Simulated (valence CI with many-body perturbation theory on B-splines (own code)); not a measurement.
# Which ion has this spectrum?

A relativistic CI+MBPT calculation for an atom or ion with 31 electrons gives these levels (eV):

```csv
J,Parity,E,g
1/2,odd,0.00,0.65
1/2,even,135.33,2.10
3/2,odd,248.37,1.33
3/2,even,365.63,1.64
5/2,even,376.81,1.34
3/2,even,391.88,1.00
1/2,even,394.28,1.28
3/2,even,461.30,0.80
5/2,even,510.68,1.20
3/2,odd,526.46,1.32
3/2,odd,568.07,0.51
5/2,odd,578.43,1.02
1/2,odd,595.05,0.41
3/2,odd,597.73,1.27
```

The energies are calculated, and their last digits are not significant.

Question: Which is it?
A. Ra57+
B. At54+
C. Ac58+
D. Th59+

Answer: A. Ra57+, ground level (4s^2 4p1/2) J=1/2.

Time and hardware: the run behind this took 1.7 min on one thread of Arm Neoverse V2. The host was shared, so the time is rough.
